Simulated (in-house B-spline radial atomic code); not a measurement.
# Solving the quasi-particle equation for 6p of Ra²⁺

Configuration [Xe] 4f14 5d10 6s2 6p6, start PBE0; correlation leaves out the 2 deepest shells. Computed with a B-spline radial code for spherical atoms: all electrons, scalar-relativistic (spin-free one-electron X2C), finite nucleus, each spin shell either full or empty, empty states to l = 9 with an (l + 1/2)⁻⁴ tail; G0W0 by contour deformation at full frequency.

Spin-orbit coupling, left out, splits p levels strongly here.

Spin-orbit coupling splits this shell strongly; the level is its average.

At the mean-field level ε = -30.243 eV the matrix elements are Σx = -22.577 eV, v_xc = -19.433 eV and Σc(ε) = -1.043 eV, and the slope of the correlation self-energy is dΣc/dω = -0.0606. The quasi-particle energy solves E = ε + Σx − v_xc + Σc(E).

Q: What does the linearised equation give?

A: Z = 1/(1 − dΣc/dω) = 1/1.0606 = 0.9429. The first-order shift is Σx − v_xc + Σc(ε) = -22.577 − (-19.433) + (-1.043) = -4.187 eV, so E ≈ ε + Z × shift = -30.243 + 0.9429 × (-4.187) = -34.191 eV.

Q: How does that compare with the full solution and with static screening?

A: Solving the equation at full frequency dependence gives E = -34.179 eV, where Σc = -0.791 eV and the weight is 0.936; the linearised value is off by 12 meV. Leaving Z out would give -34.430 eV. Static COHSEX puts -3.108 eV in place of Σc and gives -36.495 eV, 2.32 eV deeper.

Run time: the calculation behind this needed 5.5 s on one thread of Arm Neoverse V1. The host was shared with other jobs.
